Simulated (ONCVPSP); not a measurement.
**Am (Z = 95): one change to an ONCV potential, before and after**

```json
{
  "Element": "americium (Am)",
  "Generator": "ONCVPSP 4.0.1",
  "Type": "optimised norm-conserving Vanderbilt (ONCV)",
  "Functional": "revPBE",
  "Relativity": "scalar-relativistic",
  "Frozen core": "[Xe] 4f14 5d10",
  "Valence charge": "17",
  "Reference configuration": "5f7 6s2 6p6 7s2",
  "Partial waves": "6s+7s: rc 2.00 bohr, ncon 4, nbas 8, qcut 6.1 1/bohr, 2 projectors; 6p: rc 2.30 bohr, ncon 3, nbas 6, qcut 6.8 1/bohr, 1 projector; d scattering state at 0.26 Ha: rc 2.40 bohr, ncon 5, nbas 10, qcut 4.1 1/bohr, 3 projectors, debl 1.6 Ha; 5f: rc 1.30 bohr, ncon 3, nbas 7, qcut 10.8 1/bohr, local",
  "Local potential": "the f channel",
  "Core correction": "Teter function, fcfact 2, rcfact 1.1"
}
```

In the d channel the program set the typed energies aside and used 0.050, 1.650, 3.250 Ha.

Change: f: qcut 15.8.

Cutoffs: the cutoffs (Ha) at which the residual kinetic energy of the hardest occupied pseudo-wave falls to 1 and 0.1 mHa per electron; they do not see the model core or the augmentation charge, which bear on the density cutoff. Errors are all-electron minus pseudo energies relative to the spin-unpolarised reference configuration.

**Question.** What does the change do?

**Answer.** The potential gets harder (51 Ha and 58 Ha → 65 Ha and 75 Ha); both files keep a bound ghost (p, s); of the 3 tests that both files solve, the error grows in 1 and shrinks in 0 by more than 15 % and 0.3 meV (median size 4.5 → 9.7 meV); the range in which the d phases agree narrows (upper end at the end of the scan → 3.9). The waves are optimised to have the least kinetic energy above qcut, so the cutoff follows it (qcut²/2 in Ha).

| quantity | base | changed |
| --- | --- | --- |
| cutoff, loose | 51 Ha | 65 Ha |
| cutoff, tight | 58 Ha | 75 Ha |
| loose cutoff by channel | s 14 Ha, p 14 Ha, f 51 Ha | s 14 Ha, p 14 Ha, f 65 Ha |
| bound ghosts | s, p | s, p |
| GHOST(+) flags under 300 eV | d at 137.5 eV | d at 107.4 eV |
| tests with a reliable result | 3 of 4 | 3 of 4 |
| error for 5f7 6s2 6p6 7s1, meV [ΔE 6.29 eV] | -4.5 | -4.5 |
| error for 5f7 6s2 6p6 7s0, meV [ΔE 18.03 eV] | -12 | -12 |
| error for 5f6 6s2 6p6 6d1 7s2, meV [ΔE 2.68 eV] | +2.1 | +9.7 |
| s: phases at 2.03 bohr within 0.05 rad from the reference energy up to (Ha; the scan ends near 5) | to the end of the scan | to the end of the scan |
| p: phases at 2.34 bohr within 0.05 rad from the reference energy up to (Ha; the scan ends near 5) | 1.0 | 0.9 |
| d: phases at 2.44 bohr within 0.05 rad from the reference energy up to (Ha; the scan ends near 5) | to the end of the scan | 3.9 |
| f: phases at 1.32 bohr within 0.05 rad from the reference energy up to (Ha; the scan ends near 5) | 4.1 | to the end of the scan |
| rms error of d²Exc/dni dnj with the model core, mHa | 3.28 | 3.23 |

 A true bound ghost makes a file unfit for plane-wave use even where its test errors are small: the radial tests pick states by their node count and pass the ghost by.

The phases are scanned on a grid, which can step over a narrow ghost, so a range of agreement may be shorter than given.

Timing: two timed runs behind this took 4.8 s of wall time each, on one thread (processor not recorded).
